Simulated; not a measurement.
Values are calculated unless marked as measured or tabulated.
Removal energies from the radium ion Ra11+, [Xe] 4f14 5d(3/2: 4, 5/2: 5), by Delta-SCF beside the eigenvalue of the level emptied. Level of theory: Dirac Kohn-Sham, BLYP, spin-unpolarised, spherical densities, finite nucleus; Fermi nuclear charge, rms radius of each element as measured or else 0.836 A^(1/3) + 0.57 fm (a radial shooting solver on a logarithmic mesh with Libxc functionals). Sub-shells are occupied by j as written (lower j first in brackets).

removed from                                       final configuration  Delta-SCF (eV)  -eigenvalue (eV)
5d5/2                                     [Xe] 4f14 5d(3/2: 4, 5/2: 4)          228.45            217.03
5d3/2                                     [Xe] 4f14 5d(3/2: 3, 5/2: 5)          234.88            223.22
5p3/2         [Kr] 4d10 4f14 5s2 5p(1/2: 2, 3/2: 3) 5d(3/2: 4, 5/2: 5)          315.45            302.73
5p1/2         [Kr] 4d10 4f14 5s2 5p(1/2: 1, 3/2: 4) 5d(3/2: 4, 5/2: 5)          356.91            343.28

Timing: 5 timed runs behind this took 0.12 to 0.13 s of wall time each (median 0.12 s), on one thread (processor not recorded).
